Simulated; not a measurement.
Input:

Input:
```yaml
crystal:
  periodic: [false, false, false]
  atoms:
    - {symbol: Sb, position_ang: [0.14178424, -0.40011020, 0.06552279]}
    - {symbol: H, position_ang: [-1.69750832, -1.04828702, 0.02805193]}
    - {symbol: H, position_ang: [-0.41198901, 1.18476163, -0.18629989]}
    - {symbol: H, position_ang: [1.97932200, 0.24826500, 0.10314652]}
basis:
  gaussian:
    orbitals: def2-TZVP
hamiltonian:
  xc: b3lyp
  dispersion: d3bj
magnetization: {spin_polarized: true, initial_magnetization: 2}
relax: {f_tol: 0.002, max_steps: 150}
```

**Question.** Predict the final energy.

**Answer.** -242.02061 Eh (B3LYP-D3(BJ)/def2-TZVP) for the relaxed, T-shaped triplet of SbH3 (unrestricted, ⟨S²⟩ = 2.01). This is an excited state: the ground state of SbH3 is a pyramidal singlet. The basis has 68 functions, with an effective core potential on Sb.
